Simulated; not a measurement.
The nobelium ion No+, 101 electrons, occupied as [Rn] 5f13 6d1 7s1 (not the ground configuration). All-electron calculation, scalar-relativistic Kohn-Sham, BLYP, spin-polarised, spherical densities, finite nucleus; open shells are filled with parallel spins first (spin-orbit coupling, left out, can overturn this in heavy ions); Fermi nuclear charge, rms radius 5.9 fm (estimated from 0.836 A^(1/3) + 0.57 fm). Program: a radial shooting solver on a logarithmic mesh with Libxc functionals.

Radial electron density D(r) = 4 pi r^2 rho(r):

```
   r/bohr * D(r) (the largest magnitude, 207, reaches the edge; | marks zero)
 0.001087 |          *
 0.001276 |             *
 0.001485 |               *
 0.001743 |                  *
 0.002045 |                     *
   0.0024 |                        *
 0.002816 |                           *
 0.003279 |                               *
 0.003848 |                                  *
 0.004515 |                                    *
 0.005299 |                                      *
 0.006169 |                                        *
 0.007239 |                                        *
 0.008495 |                                       *
 0.009969 |                                     *
   0.0117 |                                   *
  0.01362 |                                  *
  0.01598 |                                  *
  0.01876 |                                     *
  0.02201 |                                         *
  0.02562 |                                              *
  0.03007 |                                                   *
  0.03529 |                                                      *
  0.04141 |                                                     *
  0.04859 |                                                *
  0.05657 |                                            *
  0.06639 |                                           *
   0.0779 |                                              *
  0.09142 |                                                   *
   0.1064 |                                                     *
   0.1249 |                                                *
   0.1466 |                                        *
    0.172 |                                  *
   0.2018 |                                    *
    0.235 |                                       *
   0.2757 |                                      *
   0.3236 |                             *
   0.3797 |                    *
   0.4421 |               *
   0.5188 |              *
   0.6088 |              *
   0.7144 |            *
   0.8384 |         *
    0.976 |      *
    1.145 |    *
    1.344 |   *
    1.577 |  *
    1.836 | *
    2.155 |*
    2.529 *
    2.968 *
    3.482 *
    4.054 *
    4.758 *
    5.583 *
    6.552 *
    7.627 *
    8.951 *
     10.5 *
```

D(r) has 5 maxima, at r = 0.00684, 0.0361, 0.103, 0.247, 0.558 bohr, and minima at 0.0145, 0.0643, 0.179, 0.502 bohr, inside which lie 1.80, 10.72, 30.33, 63.52 electrons.

Timing: the run behind this took 0.37 s (wall time) on one thread (processor not recorded).
